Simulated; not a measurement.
Reaction (ligand exchange at the Si–C bond): `[AlH2][CH2][SiH2]CCl` + NH₃ → `N[SiH2][CH2][AlH2]` + `CCl`

Computed with an electronic-structure code on PBE0-D4/def2-TZVP structures; ΔE is electronic, products minus reactants. CCSD(T)/CBS adds triple-zeta CCSD(T) − MP2 to the extrapolated MP2 energy (def2 sets, frozen cores). This one scheme is used for every species. DFT in def2-TZVPP. B3LYP here is the variant with VWN-RPA as its local correlation; programs differ in this. One conformer a species, not always the lowest.

| level | ΔE (kJ/mol) | difference from CCSD(T)/CBS |
| --- | --- | --- |
| LDA (SPW92) | -48.2 | 2.5 |
| revPBE-D4 | -44.4 | 6.3 |
| PBE0-D4 | -48.9 | 1.8 |
| PBE-QIDH | -53.5 | -2.8 |
| PBE | -49.2 | 1.5 |
| BLYP | -57.0 | -6.3 |
| r2SCAN | -53.3 | -2.6 |
| B3LYP | -59.0 | -8.3 |
| r2SCAN0 | -55.3 | -4.6 |
| CCSD/def2-SVP | -49.8 | 0.9 |
| HF/def2-TZVPP | -68.7 | -18.0 |
| CCSD/def2-TZVPP | -54.1 | -3.4 |
| HF/def2-QZVPP | -69.4 | -18.7 |
| MP2/def2-QZVPP | -52.0 | -1.3 |
| HF/CBS(def2) | -69.5 | -18.8 |
| CCSD/CBS(def2) | -53.5 | -2.8 |
| CCSD(T)/CBS | -50.7 | 0 |

Largest T1 diagnostic among the species: 0.010.

The D4 term adds +6.1 kJ/mol with B3LYP and +3.6 kJ/mol with PBE0; it sums over pairs of atoms, weighted by their polarisabilities, and B3LYP, whose exchange is more repulsive, gets the larger term. From PBE to PBE0 (25 % exact exchange), in def2-TZVPP and without D4, ΔE moves by −3.2 kJ/mol.

CCSD(T)/CBS has its own doubt, a few kJ/mol and more with outer-core shells, so smaller differences from it don't rank the levels.

Wall-clock times of runs on species here (4 to 13 atoms): revPBE-D4/def2-TZVPP single point (4 runs), 0.56 to 7 s each; PBE0-D4/def2-TZVPP single point (4 runs), 0.46 to 12 s each; PBE0-D4/def2-TZVP relaxation (4 runs), 2.4 s to 2.6 min each; PBE0-D4/def2-TZVP vibrational analysis (4 runs), 7.5 s to 8.9 min each. They ran on 2 to 4 threads of various AMD EPYC and Arm Neoverse processors (where recorded). Some hosts were shared, and the program was a development build.
